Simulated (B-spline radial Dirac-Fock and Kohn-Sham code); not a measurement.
# Kohn-Sham estimates against Dirac-Fock for the levels of Ac⁴⁵⁺

System: Ac⁴⁵⁺, 1s2 2s2 2p6 3s2 3p6 3d10 4s2 4p6 4d8.

The density-functional columns are spherical, spin-unpolarised Dirac-Kohn-Sham results without Breit or QED terms: −ε is minus the orbital energy of the initial state and ΔSCF the difference of two total energies. The reference in the last column comes from Dirac-Fock (average of configuration) total-energy differences with a finite nucleus, the Breit interaction including its frequency dependence, and self-energy and vacuum-polarisation corrections. All numbers are from an atomic code on a B-spline grid, in eV; a selection of levels is shown. For the 1s level of heavy atoms much of the gap between ΔSCF and the reference is the Breit and QED part, -656.8 eV here; for other levels the error of the functional can be larger.

```
     level    LDA −ε  LDA ΔSCF  Dirac-Fock
    K (1s)  108759.1  109519.6    108869.4
   L1 (2s)   21759.3   21928.8     21970.6
L2 (2p1/2)   21056.8   21269.3     21200.4
L3 (2p3/2)   17810.6   17985.0     17988.7
   M1 (3s)    6952.0    7020.5      7081.6
M2 (3p1/2)    6634.1    6706.9      6739.6
M3 (3p3/2)    5879.5    5945.1      5983.8
   N1 (4s)    3049.6    3085.7      3112.7
N2 (4p1/2)    2908.1    2944.6      2956.3
N3 (4p3/2)    2672.6    2706.4      2721.7
 N4,5 (4d)    2420.3    2454.9      2452.3
```

Values without a named source are computed, but for edge energies of neutral atoms, which are taken from tables.
